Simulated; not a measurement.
`O=C1C[SiH]1[SiH3]` + `CO[SiH](O)Br` → `CO[Si](O)([SiH3])Br` + `O=C1C[SiH2]1`  (formal exchange of groups at the Si–Si bond)

Calculated with an electronic-structure code (gas phase, PBE0-D4/def2-TZVP geometries, no zero-point term in ΔE). CCSD(T)/CBS adds triple-zeta CCSD(T) − MP2 to the extrapolated MP2 energy (def2 sets, frozen cores). DFT in def2-TZVPP. For Br outer-core shells are correlated without core-valence functions, which leaves a few kJ/mol of doubt a bond. Scalar relativity is left out up to krypton. Each species was taken in one conformer, which may not be the lowest.

Q: Is it downhill or uphill in electronic energy at CCSD(T)/CBS, and by how much? (An estimate is asked.)

A: the program gave: Uphill: ΔE = +16.7 kJ/mol.

Q: What do these levels give: ωB97M-V, PBE, HF/def2-TZVPP, MP2/def2-TZVPP, CCSD(T)/def2-TZVPP, SCS-MP2/def2-QZVPP? (Estimate.)

A: The calculation gave: ωB97M-V 14.7, PBE 18.3, HF/def2-TZVPP 18.6, MP2/def2-TZVPP 18.1, CCSD(T)/def2-TZVPP 17.6, SCS-MP2/def2-QZVPP 17.5 kJ/mol.

Largest T1 diagnostic among the species: 0.017.

The D4 term adds −4.9 kJ/mol with B3LYP and −2.8 kJ/mol with PBE0; it sums over pairs of atoms, weighted by their polarisabilities, and B3LYP, whose exchange is more repulsive, gets the larger term.

B3LYP here is the variant with VWN-RPA as its local correlation; programs differ in this.

Wall times of runs on species here (8 to 13 atoms): PBE0-D4/def2-TZVPP single point (4 runs), 2.9 to 5.5 s each on 2 to 4 threads, plus one NVIDIA H100 GPU for one of the runs; PBE0-D4/def2-TZVP vibrational analysis (2 runs), 1.7 to 2.8 min each on 2 to 4 threads. They ran on various AMD EPYC and Arm Neoverse processors (where recorded). Some hosts and some GPUs were shared, and the program was a development build.
